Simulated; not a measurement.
Species: difluoro(dimethyl)silane, C2H6F2Si (charge 0, singlet). SMILES: C[Si](C)(F)F
Geometry: optimised at B3LYP-D3(BJ)/def2-TZVP.

Property: vertical ionisation energy (to the doublet state of charge +1; each state is the SCF solution reached for its spin), in eV. Correlated levels leave the core frozen unless marked. Open shells are spin-unrestricted. Spin-orbit coupling is left out. Non-relativistic. Basis-set limits of correlation are two-point, X^-3; Hartree-Fock from the larger set. The bracket is a focal-point correction in the basis named.

```csv
level,program,vertical ionisation energy (eV)
SVWN5/def2-TZVPD,unnamed code,…
PBE/def2-TZVPD,unnamed code,10.74
B3LYP/def2-TZVPD,unnamed code,11.15
PBE0/def2-TZVPD,unnamed code,11.15
BHLYP/def2-TZVPD,unnamed code,…
wB97M-V/def2-TZVPD,unnamed code,…
SCS-MP2/aug-cc-pV(T+d)Z,unnamed code,11.68
CCSD/aug-cc-pV(D+d)Z,unnamed code,11.50
CCSD/aug-cc-pV(T+d)Z,unnamed code,…
"RI-MP2/CBS(aug-cc-pV(T+d)Z,aug-cc-pV(Q+d)Z)+[CCSD(T)-MP2]/aug-cc-pV(T+d)Z",unnamed code,11.65
```

**Question.** Fill in the missing entries.

**Answer.** 
- SVWN5/def2-TZVPD, vertical ionisation energy (eV): 10.93
- BHLYP/def2-TZVPD, vertical ionisation energy (eV): 11.40
- wB97M-V/def2-TZVPD, vertical ionisation energy (eV): 11.36
- CCSD/aug-cc-pV(T+d)Z, vertical ionisation energy (eV): 11.59
